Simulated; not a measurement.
Species: Cm2+. Configuration: [Rn] 5f8.

Calculated with a radial shooting solver on a logarithmic mesh with Libxc functionals: Dirac Kohn-Sham, PBE, spin-unpolarised, spherical densities, finite nucleus; open shells are shared between the two j in proportion to 2j + 1; Fermi nuclear charge, rms radius 5.8153 fm.

Energy parts (eV):
part                       energy
total                  -852771.78
kinetic                1068283.57
electron-nucleus      -2221953.34
Hartree                 314995.13
exchange-correlation    -14097.15

Orbitals (lengths in bohr, moments of r in powers of bohr):
orbital	occ.	eigenvalue (eV)	<r>	small-component weight
1s1/2	2	-128371.1	0.01281	1.41e-01
2s1/2	2	-24381.44	0.05290	3.34e-02
2p1/2	2	-23575.89	0.04254	3.37e-02
2p3/2	4	-18836.80	0.05333	2.79e-02
3s1/2	2	-6247.756	0.1380	1.16e-02
3p1/2	2	-5873.554	0.1292	1.15e-02
3p3/2	4	-4769.436	0.1486	9.85e-03
3d3/2	4	-4174.257	0.1278	9.74e-03
3d5/2	6	-3955.761	0.1334	9.33e-03
4s1/2	2	-1640.177	0.2987	4.26e-03
4p1/2	2	-1467.897	0.2961	4.17e-03
4p3/2	4	-1173.888	0.3337	3.52e-03
4d3/2	4	-899.3617	0.3287	3.30e-03
4d5/2	6	-846.0780	0.3397	3.15e-03
4f5/2	6	-484.6100	0.3250	2.81e-03
4f7/2	8	-470.2247	0.3303	2.75e-03
5s1/2	2	-380.2192	0.6144	1.43e-03
5p1/2	2	-310.9280	0.6355	1.33e-03
5p3/2	4	-237.8381	0.7154	1.10e-03
5d3/2	4	-135.9827	0.7913	8.89e-04
5d5/2	6	-125.0986	0.8193	8.37e-04
6s1/2	2	-66.0465	1.361	3.42e-04
6p1/2	2	-45.8631	1.520	2.72e-04
6p3/2	4	-34.4616	1.775	1.97e-04
5f5/2	3.42857	-17.4407	1.252	4.01e-04
5f7/2	4.57143	-16.1233	1.297	3.79e-04
7s1/2	0	-14.9665	3.400	5.47e-05
6d3/2	0	-13.5946	2.661	8.18e-05
6d5/2	0	-12.8836	2.788	7.38e-05

The highest occupied level is 5f7/2 at -16.123 eV. The density falls to 0.001 e/bohr^3 at r = 3.68 bohr. The electron density at the nucleus is 8.671e+06 e/bohr^3. Summed over all electrons, <r^2> = 55.65 bohr^2, which gives a Langevin (diamagnetic) susceptibility term of -44.1 x 10^-6 cm^3/mol. For comparison, the ionisation energy in NIST's Atomic Spectra Database is 20.1 eV (semi-empirical). In exact Kohn-Sham theory the highest level is minus the ionisation energy, but local and semilocal functionals leave it too shallow, through self-interaction and a potential that decays too fast; potentials with the right tail come closer.

Run on one thread of a shared host, so times are rough (Arm Neoverse V2): 0.19 s of CPU time, 0.19 s wall, 15 iterations on 2338 mesh points.

Beside tabulated values, note that spin-unpolarised runs miss the spin-polarisation part of the exchange energy of open shells.
